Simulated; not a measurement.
Basis-set extrapolation for C2H5ClO2Si (`O/C=C(\O)[SiH2]Cl`) (PBE0-D4/def2-TZVP geometry, frozen core). Multiplicity 1, RHF reference.

```json
{"": "HF", "def2-TZVPP": "-976.954066", "def2-QZVPP": "-976.986603"}
{"": "MP2 correlation", "def2-TZVPP": "-1.103711", "def2-QZVPP": "-1.193095"}
{"": "CCSD(T) correlation", "def2-TZVPP": "-1.194888", "def2-QZVPP": "not run"}
```

Energies in hartree. Use E(X) = E(∞) + A·exp(−7.88·√X) for Hartree–Fock and E(X) = E(∞) + B·X^(−2.97) for correlation, with X = 3 and 4, and add CCSD(T) minus MP2 of the smaller set to the MP2 limit.

Q: What is the CCSD(T) energy at the basis-set limit?

A: HF limit: -976.986603 + (-0.032537) × 0.13774 = -976.99108. MP2 limit: -1.193095 + (-0.089384) × 0.74074 = -1.25931. Higher-order term: -1.194888 − (-1.103711) = -0.09118. Total: -978.34157 hartree, 120.9 kcal/mol below CCSD(T)/def2-TZVPP.

Wall times of runs on this molecule (11 atoms): PBE0-D4/def2-TZVPP single point, 4.2 s; CCSD(T)/def2-TZVPP single point, 5.2 min. They ran on 4 threads of Arm Neoverse V1. The hosts were shared, so the times are rough. The program was a development build.
